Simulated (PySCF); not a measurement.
**Polarisability and C₆ of Rn⁺ (radon, charge +1)**

[Xe] 4f14 5d10 6s2 6p5, 2P determinant. Computed with PySCF 2.14 in ANO-RCC-VTZP (8s7p5d3f2g, 93 functions), with the spin-free X2C one-electron Hamiltonian (Gaussian nucleus). Coupled (time-dependent) response in atomic units; α is the mean over directions. The basis has no added diffuse functions, which lowers α and C₆.

| method | mean α (bohr³) | α xx, yy, zz | C₆ (like pair) | S(−4) |
| --- | --- | --- | --- | --- |
| PBE0 | 17.77 | 16.88, 18.21, 18.21 | 187.5 | 34.04 |

S(−4) is the Cauchy moment in α(ω) = α(0) + S(−4) ω² + …

Spin-orbit coupling is absent.

α(iu) at PBE0:

| u (hartree) | α(iu) (bohr³) |
| --- | --- |
| 0 | 17.77 |
| 0.0500 | 17.68 |
| 0.100 | 17.44 |
| 0.200 | 16.52 |
| 0.300 | 15.21 |
| 0.500 | 12.24 |
| 0.750 | 9.042 |
| 1.00 | 6.789 |
| 1.50 | 4.210 |
| 2.00 | 2.904 |
| 3.00 | 1.663 |
| 5.00 | 0.7711 |

A single London oscillator, α(iu) = α/(1 + u²/ω²), gives C₆ = (3/4) ω α². Matching the computed C₆ needs ω = 4 × 187.5 / (3 × 17.77²) = 0.792 hartree.

For an ion, C₆ is the dispersion term alone; charge-induced terms of lower order in 1/R come first.

The components differ because the open shell of this determinant is not spherical; for a pure term their mean is the scalar polarisability.

Spin-orbit coupling, absent here, splits the open shell strongly.
